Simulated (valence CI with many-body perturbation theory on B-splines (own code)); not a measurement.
**Energy levels of Db XCII**

Calculated by relativistic CI+MBPT: four valence electrons over a frozen Dirac-Fock core [Ne], radial functions for each j: 11 s, 11 p, 10 d, 8 f, 5 g, 2 h, with the one-electron correlation potential Σ1, the two-electron term Σ2, the three-electron term Σ3, Breit, model QED; selected CI, second order for the rest, scaled by the run's own slope (own B-spline code, finite nucleus).

No measured spectrum was set against this ion. As an estimate, large intervals hold to a few tenths of a per cent, small ones and those within an open d or f shell to about a per cent. Among the levels kept, up to 690 cm⁻¹ of a level comes from second order outside the variational space, and about a tenth of that is noise between levels of different J, which matters for small intervals.

Levels 91 to 135 of 175, with energies above the lowest level, (3s^2 3p1/2^2) J=0. "Leading %" is the weight of the configuration and term that name the level; weights of strongly mixed levels are sums over their largest components and can fall short. In the jj column 3d3/2^4 stands for four electrons in 3d with j = 3/2. Lifetimes count E1, E2, E3, M1 and M2 decay at the calculated energies, and are blank where another channel may lead or the interval is too uncertain; long ones can be off by a factor of two.

```csv
No.,Configuration,Term,J,E (eV),Leading %,Second component,Leading jj,Lifetime
91,3s3p3d²,³D°,1,5612.5,48,13 % 3s3p3d² ³P°,3s 3p1/2 3d3/2 3d5/2 (97 %),226 fs
92,3p³3d,¹P°,1,5616.0,19,19 % 3p³3d ³P°,3p1/2^2 3p3/2 3d5/2 (66 %),116 fs
93,3s3p3d²,³P°,0,5617.7,49,26 % 3s3p3d² ⁵D°,3s 3p1/2 3d3/2 3d5/2 (98 %),240 fs
94,3s3p3d²,³P°,2,5636.8,23,16 % 3s3p3d² ⁵D°,3s 3p1/2 3d3/2 3d5/2 (100 %),13.7 fs
95,3s3p3d²,⁵D°,3,5637.2,12,10 % 3s3p3d² ³G°,3s 3p1/2 3d3/2 3d5/2 (81 %),11.6 fs
96,3s3p3d²,³F°,4,5647.7,31,14 % 3s3p3d² ⁵D°,3s 3p1/2 3d3/2 3d5/2 (83 %),8.72 fs
97,3s3p3d²,³F°,2,5665.5,12,10 % 3s3p3d² ³P°,3s 3p1/2 3d3/2 3d5/2 (83 %),8.13 fs
98,3s3p3d²,³G°,3,5666.2,22,16 % 3s3p3d² ¹F°,3s 3p1/2 3d3/2 3d5/2 (81 %),9.08 fs
99,3s3p3d²,¹P°,1,5685.4,13,10 % 3s3p3d² ³P°,3s 3p1/2 3d3/2 3d5/2 (70 %),7.30 fs
100,3s²3d²,³F,4,5719.2,76,22 % 3s²3d² ¹G,3s^2 3d5/2^2 (98 %),237 fs
101,3s²3d²,¹D,2,5735.8,47,45 % 3s²3d² ³P,3s^2 3d5/2^2 (98 %),215 fs
102,3s²3d²,¹S,0,5777.2,62,36 % 3s²3d² ³P,3s^2 3d5/2^2 (98 %),191 fs
103,3p²3d²,³F,3,5920.4,34,19 % 3p²3d² ⁵G,3p1/2^2 3d3/2 3d5/2 (99 %),467 fs
104,3p²3d²,³P,2,5937.8,23,19 % 3p²3d² ³F,3p1/2^2 3d3/2 3d5/2 (99 %),443 fs
105,3p²3d²,¹G,4,5942.6,27,21 % 3p²3d² ³H,3p1/2^2 3d3/2 3d5/2 (99 %),441 fs
106,3p²3d²,³P,1,5948.0,38,29 % 3p²3d² ⁵D,3p1/2^2 3d3/2 3d5/2 (99 %),422 fs
107,3s3p3d²,⁵D°,4,5981.4,36,20 % 3s3p3d² ³F°,3s 3p1/2 3d5/2^2 (100 %),228 fs
108,3s3p3d²,³D°,2,6005.2,25,18 % 3s3p3d² ³P°,3s 3p1/2 3d5/2^2 (100 %),222 fs
109,3s3p3d²,³G°,5,6008.1,41,21 % 3s3p3d² ⁵G°,3s 3p1/2 3d5/2^2 (100 %),276 fs
110,3s3p3d²,³D°,3,6030.4,31,22 % 3s3p3d² ³F°,3s 3p1/2 3d5/2^2 (100 %),236 fs
111,3s3p3d²,³G°,4,6034.7,29,19 % 3s3p3d² ¹G°,3s 3p1/2 3d5/2^2 (99 %),235 fs
112,3s3p3d²,³D°,3,6037.5,37,16 % 3s3p3d² ³F°,3s 3p1/2 3d5/2^2 (98 %),162 fs
113,3s3p3d²,³F°,2,6045.6,27,24 % 3s3p3d² ¹D°,3s 3p1/2 3d5/2^2 (99 %),181 fs
114,3s3p3d²,³D°,1,6047.1,30,15 % 3s3p3d² ³P°,3s 3p1/2 3d5/2^2 (99 %),174 fs
115,3s3p3d²,³P°,0,6050.5,75,20 % 3s3p3d² ⁵D°,3s 3p1/2 3d5/2^2 (100 %),201 fs
116,3s3p3d²,³P°,1,6078.7,47,20 % 3s3p3d² ¹P°,3s 3p1/2 3d5/2^2 (99 %),172 fs
117,3p²3d²,³F,4,6357.8,34,13 % 3p²3d² ⁵D,3p1/2^2 3d5/2^2 (99 %),263 fs
118,3p²3d²,³P,2,6374.7,23,16 % 3p²3d² ¹D,3p1/2^2 3d5/2^2 (99 %),234 fs
119,3p²3d²,³P,0,6415.7,62,20 % 3p²3d² ¹S,3p1/2^2 3d5/2^2 (99 %),199 fs
120,3s3p³,³P°,2,6576.6,50,21 % 3s3p³ ⁵S°,3s 3p3/2^3 (100 %),14.9 fs
121,3s3p³,¹P°,1,6632.9,34,26 % 3s3p³ ³D°,3s 3p3/2^3 (99 %),6.27 fs
122,3p⁴,¹D,2,6885.3,19,17 % 3s3p²3d ⁵P,3s 3p3/2^2 3d3/2 (71 %),15.0 fs
123,3s3p²3d,⁵P,1,6898.9,34,26 % 3p⁴ ³P,3s 3p3/2^2 3d3/2 (73 %),15.4 fs
124,3s3p²3d,³F,3,6911.4,25,24 % 3s3p²3d ⁵D,3s 3p3/2^2 3d3/2 (99 %),13.7 fs
125,3p⁴,³P,1,6918.0,51,9 % 3s3p²3d ⁵P,3p1/2 3p3/2^3 (51 %),6.20 fs
126,3s3p²3d,³F,4,6918.7,43,22 % 3s3p²3d ⁵F,3s 3p3/2^2 3d3/2 (100 %),13.9 fs
127,3p⁴,¹D,2,6925.2,26,15 % 3s3p²3d ⁵D,3s 3p3/2^2 3d3/2 (60 %),8.57 fs
128,3s3p²3d,³D,1,6962.9,61,14 % 3s3p²3d ⁵F,3s 3p3/2^2 3d3/2 (95 %),8.11 fs
129,3s3p²3d,³F,3,6982.6,32,29 % 3s3p²3d ¹F,3s 3p3/2^2 3d3/2 (99 %),5.50 fs
130,3s3p²3d,³D,2,6983.0,47,26 % 3s3p²3d ¹D,3s 3p3/2^2 3d3/2 (97 %),7.65 fs
131,3s3p²3d,³P,0,6986.2,79,10 % 3s3p²3d ⁵D,3s 3p3/2^2 3d3/2 (98 %),5.31 fs
132,3s3p²3d,³D,1,7002.8,36,18 % 3s3p²3d ³P,3s 3p3/2^2 3d3/2 (82 %),4.40 fs
133,3s3p²3d,³F,2,7011.4,24,20 % 3p⁴ ¹D,3s 3p3/2^2 3d3/2 (70 %),3.83 fs
134,3p³3d,³F°,2,7208.1,36,18 % 3p³3d ³D°,3p1/2 3p3/2^2 3d3/2 (78 %),12.5 fs
135,3p³3d,⁵D°,1,7217.0,38,30 % 3p³3d ³D°,3p1/2 3p3/2^2 3d3/2 (86 %),10.7 fs
```

The calculation behind this took 2.1 min on one thread of Arm Neoverse V1. The host was shared with other jobs, which can slow a run.
